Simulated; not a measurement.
Species: He+. Configuration: 1s1.

Calculated with a radial shooting solver on a logarithmic mesh with Libxc functionals: non-relativistic Kohn-Sham, BLYP, spin-polarised, spherical densities, point nucleus; open shells are filled with parallel spins first.

Energy parts (hartree):
total: -1.99513
kinetic: 1.99513
electron-nucleus: -3.99448
Hartree: 0.62006
exchange-correlation: -0.61585

Orbitals (lengths in bohr, moments of r in powers of bohr):
| orbital | occ. | eigenvalue (hartree) | <r^2> |
|---|---|---|---|
| 1s up | 1 | -1.53956 | 0.7757 |

The highest occupied level is 1s up at -41.894 eV. The electron density at the nucleus is 2.615 e/bohr^3. The spin density at the nucleus is 2.615 e/bohr^3 (1s 2.615), a Fermi contact field of 137 T. The density falls to 0.001 e/bohr^3 at r = 1.99 bohr. Spin moment in Bohr magnetons: 1. Summed over all electrons, <r^2> = 0.7757 bohr^2, which gives a Langevin (diamagnetic) susceptibility term of -0.614 x 10^-6 cm^3/mol.

The calculation behind this needed 0.03 s on one thread (processor not recorded).
